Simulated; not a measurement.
Computed with an electronic-structure code on PBE0-D4/def2-TZVP structures; ΔE is electronic, products minus reactants. CCSD(T)/CBS is the MP2 limit (def2-TZVPP, def2-QZVPP) plus CCSD(T) − MP2 in def2-TZVPP, frozen cores. Functionals use def2-TZVPP. B3LYP here is the variant with VWN-RPA as its local correlation; programs differ in this. For Ti outer-core shells are correlated without core-valence functions, which leaves a few kJ/mol of doubt a bond. Scalar relativity is left out up to krypton. Each species was taken in one conformer, which may not be the lowest.

Consider the formal exchange of groups at a C–C bond: `CCC(=O)CC(C)=O` + `C[O][Ti]1234([F])([N](C)C)[C@H]5[C@@H]1[C@@H]2[C@@H]3[C@H]54` → `CC[C@@]12[C@H]3[C@H]4[C@H]5[C@@H]1[Ti]4532([F])([O]C)[N](C)C` + `CC(=O)CC=O`.

| level | ΔE (kJ/mol) |
| --- | --- |
| r2SCAN-D4 | 27.3 |
| PBE0-D4 | 23.6 |
| B3LYP-D4 | 23.0 |
| r2SCAN | 28.8 |
| HF/def2-TZVPP | 26.7 |
| MP2/def2-TZVPP | 16.1 |
| HF/def2-QZVPP | 26.8 |
| MP2/CBS(def2) | 16.8 |

Problem. What does CCSD(T)/CBS give? (Best estimate.)

Solution. The calculation gave: +19.8 kJ/mol. The listed levels differ from it by 7.5, 3.8, 3.2, 9.0, 6.9, -3.7, 7.0, -3.0 kJ/mol.

Largest T1 diagnostic among the species: 0.021, so the coupled-cluster value is less sure than usual.

The D4 term adds −4.3 kJ/mol with B3LYP and −3.0 kJ/mol with PBE0; it sums over pairs of atoms, weighted by their polarisabilities, and B3LYP, whose exchange is more repulsive, gets the larger term. In def2-TZVPP, CCSD(T) changes the Hartree–Fock value by −7.7 kJ/mol (the triples alone add −0.8 kJ/mol) and MP2 changes it by −10.7 kJ/mol.

CCSD(T)/CBS has its own doubt, a few kJ/mol and more with outer-core shells, so smaller differences from it don't rank the levels.

Wall-clock times of runs on species here (12 to 32 atoms): PBE0-D4/def2-TZVPP single point (4 runs), 1.9 to 16 s each on 2 to 11 threads, plus one NVIDIA H100 GPU for 3 of the runs; PBE0-D4/def2-TZVP vibrational analysis, 1.9 min on 4 threads. They ran on AMD EPYC 7R13 or Intel Xeon 6975P-C. The hosts and some GPUs were shared, so the times are rough. The program was a development build.
